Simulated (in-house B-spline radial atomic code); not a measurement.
Successive ionisation energies of mendelevium; each step leads to the configuration of the next row (after the last: [He] 2s2 2p1). Dirac energy differences include first-order Breit, QED and recoil terms. NIST's values go from ground level to ground level; the uncertainty of those that are theory runs from under 0.1 % in few-electron ions to several per cent in heavy many-electron ones. Computed with a radial B-spline atomic code at the basis-set limit: Dirac-Hartree-Fock, average of the configuration, finite nuclei.

```tsv
ion	configuration	ionisation energy (eV)	tabulated value (eV)	tabulated kind	computed minus tabulated (eV)	highest orbital	largest mean radius (bohr)
Md82+	[Ar] 3d1	11363.8	11560	tabulated theory	-196	3d5/2	0.13004
Md83+	[Ne] 3s2 3p6	?	?	tabulated theory	?	?	?
Md84+	[Ne] 3s2 3p5	12876.4	12310	tabulated theory	566	3p3/2	0.12896
Md85+	[Ne] 3s2 3p4	13066.2	12500	tabulated theory	566	3p3/2	0.12847
Md86+	[Ne] 3s2 3p3	13257.2	12680	tabulated theory	577	3p3/2	0.12798
Md87+	[Ne] 3s2 3p2	13449.2	14560	tabulated theory	-1111	3p3/2	0.12749
Md88+	[Ne] 3s2 3p1	?	?	tabulated theory	?	?	?
Md89+	[Ne] 3s2	15230.0	15200	tabulated theory	30	3s1/2	0.11894
Md90+	[Ne] 3s1	?	?	tabulated theory	?	?	?
Md91+	[He] 2s2 2p6	33107.6	31000	tabulated theory	2108	2p3/2	0.049314
Md92+	[He] 2s2 2p5	33633.0	31500	tabulated theory	2133	2p3/2	0.049058
Md93+	[He] 2s2 2p4	34162.4	32000	tabulated theory	2162	2p3/2	0.048805
Md94+	[He] 2s2 2p3	34695.9	32500	tabulated theory	2196	2p3/2	0.048554
Md95+	[He] 2s2 2p2	35233.5	39500	tabulated theory	-4267	2p3/2	0.048306
```

Fill in the row of Md83+.

ionisation energy (eV): 12687.6; tabulated value (eV): 12130; computed minus tabulated (eV): 558; highest orbital: 3p3/2; largest mean radius (bohr): 0.1295.

Fill in the row of Md88+.

ionisation energy (eV): 13642.3; tabulated value (eV): 14800; computed minus tabulated (eV): -1158; highest orbital: 3p3/2; largest mean radius (bohr): 0.12701.

Fill in the row of Md90+.

ionisation energy (eV): 15436.3; tabulated value (eV): 15400; computed minus tabulated (eV): 36; highest orbital: 3s1/2; largest mean radius (bohr): 0.11856.

Where is the largest jump?

From Md90+ to Md91+, by a factor of 2.14 (15436 to 33108 eV); the highest orbital goes from 3s1/2 to 2p3/2.

Where a p, d or f electron is removed, the computed value is a mean over both j, so it misses the tabulated one by a part of the spin-orbit splitting; averaging over terms and missing correlation add to the gap, relatively most at low charge.

Timing: 15 timed runs behind this took 0.25 to 0.67 s of wall time each (median 0.41 s), on one thread (processor not recorded).
